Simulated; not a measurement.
The numbers below are computed, except where a source is named.
All-electron atom: Po+ in [Hg] 6p(1/2: 2, 3/2: 1).

Code: a radial shooting solver on a logarithmic mesh with Libxc functionals. Model: Dirac Kohn-Sham, relativistic LDA (MacDonald-Vosko exchange, VWN5 correlation), spin-unpolarised, spherical densities, finite nucleus; Fermi nuclear charge, rms radius 5.5628 fm.

Energy parts (eV):
total: -603550.06
kinetic: 705141.59
electron-nucleus: -1530272.65
Hartree: 230995.19
exchange-correlation: -9414.19

Orbitals (lengths in bohr, moments of r in powers of bohr):
\begin{tabular}{lrrrr}
orbital & occ. & eigenvalue (eV) & <1/r> & small-component weight \\ \hline
1s1/2 & 2 & -92352.49 & 104.6 & 1.02e-01 \\
2s1/2 & 2 & -16679.32 & 25.99 & 2.38e-02 \\
2p1/2 & 2 & -16051.90 & 25.94 & 2.39e-02 \\
2p3/2 & 4 & -13631.01 & 20.46 & 2.09e-02 \\
3s1/2 & 2 & -4055.965 & 9.529 & 8.04e-03 \\
3p1/2 & 2 & -3768.446 & 9.446 & 7.99e-03 \\
3p3/2 & 4 & -3223.925 & 8.005 & 7.12e-03 \\
3d3/2 & 4 & -2749.036 & 7.913 & 7.02e-03 \\
3d5/2 & 6 & -2633.310 & 7.596 & 6.78e-03 \\
4s1/2 & 2 & -948.3041 & 4.062 & 2.80e-03 \\
4p1/2 & 2 & -822.0295 & 3.956 & 2.71e-03 \\
4p3/2 & 4 & -686.6037 & 3.454 & 2.37e-03 \\
4d3/2 & 4 & -479.9473 & 3.265 & 2.17e-03 \\
4d5/2 & 6 & -454.5291 & 3.153 & 2.08e-03 \\
4f5/2 & 6 & -184.4498 & 2.836 & 1.73e-03 \\
4f7/2 & 8 & -178.4754 & 2.794 & 1.70e-03 \\
5s1/2 & 2 & -178.3125 & 1.719 & 7.92e-04 \\
5p1/2 & 2 & -133.5492 & 1.600 & 7.04e-04 \\
5p3/2 & 4 & -106.4513 & 1.415 & 5.93e-04 \\
5d3/2 & 4 & -43.1204 & 1.144 & 4.03e-04 \\
5d5/2 & 6 & -39.6680 & 1.102 & 3.79e-04 \\
6s1/2 & 2 & -24.5534 & 0.6381 & 1.37e-04 \\
6p1/2 & 2 & -14.8384 & 0.5284 & 9.37e-05 \\
6p3/2 & 1 & -12.0664 & 0.4623 & 7.28e-05 \\
\end{tabular}

The highest occupied level is 6p3/2 at -12.066 eV. Summed over all electrons, <r^2> = 61.26 bohr^2, which gives a Langevin (diamagnetic) susceptibility term of -48.5 x 10^-6 cm^3/mol. The density falls to 0.001 e/bohr^3 at r = 4.29 bohr.

The run behind this took 0.23 s (wall time) on one thread (processor not recorded).
